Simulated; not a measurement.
Reactions of `C=N[CH2][GeH3]`.

Isolated molecules relaxed with PBE0-D4/def2-TZVP; ΔE leaves out vibrations. CCSD(T)/CBS is the MP2 limit (def2-TZVPP, def2-QZVPP) plus CCSD(T) − MP2 in def2-TZVPP, frozen cores. This one scheme is used for every species. DFT in def2-TZVPP. For Ge, Se outer-core shells are correlated without core-valence functions, which leaves a few kJ/mol of doubt a bond. Scalar relativity is left out up to krypton. Each species was taken in one conformer, which may not be the lowest. Close contacts that the SMILES don't draw, and that count in the energies: S···Al 2.50 Å in `[AlH2][CH](S)O[SiH3]`.

```tsv
reaction	MP2/CBS(def2) (eV)	ωB97M-V (eV)
`C=N[CH2][GeH3]` + `CC(C)Cl` → `C[CH](Cl)[GeH3]` + `C=NCC`	0.11	0.11
`C=N[CH2][GeH3]` + H₂O → `O[CH2][GeH3]` + `C=N`	0.67	0.50
`C=N[CH2][GeH3]` → `C[CH2][Ge][NH2]`	-1.53	-1.47
`C=N[CH2][GeH3]` + `[AlH2][CH](S)O[SiH3]` → `[AlH2][CH](S)[GeH3]` + `C=NCO[SiH3]`	-0.23	-0.17
`C=N[CH2][GeH3]` + `N=C=O` → `O=C=[N][GeH3]` + `C=NC`	-0.60	-0.61
`C=N[CH2][GeH3]` → `C/N=[CH]\[GeH3]`	0.10	0.07
`C=N[CH2][GeH3]` + `B[Se]C` → `C[Se][GeH3]` + `BCN=C`	0.30	0.20
`C=N[CH2][GeH3]` + `OB(O)O` → `OB(O)[O][GeH3]` + `C=NC`	-0.43	-0.48
`C=N[CH2][GeH3]` → `C1[CH2][GeH2][NH]1`	-0.65	-0.51
`C=N[CH2][GeH3]` → `C[C](=N)[GeH3]`	-0.38	-0.39
```

**Question.** Give the CCSD(T)/CBS values in the same order. (Best estimate.)

**Answer.** The calculation gave: 0.10, 0.58, -1.45, -0.21, -0.59, 0.07, 0.30, -0.45, -0.52, -0.39 eV.

Largest T1 diagnostic: 0.018, for `N=C=O`.

Wall times of runs on species here (3 to 12 atoms): PBE0-D4/def2-TZVPP single point (22 runs), 0.2 to 4.1 s each; wB97M-V/def2-TZVPP single point (22 runs), 0.55 to 16 s each; MP2/def2-QZVPP single point (16 runs), 8 to 43 s each; PBE0-D4/def2-TZVP vibrational analysis (15 runs), 0.8 s to 3.4 min each. They ran on 2 to 4 threads of various AMD EPYC, Arm Neoverse and Intel Xeon processors (where recorded). Some hosts were shared with other jobs. The program was a development build.
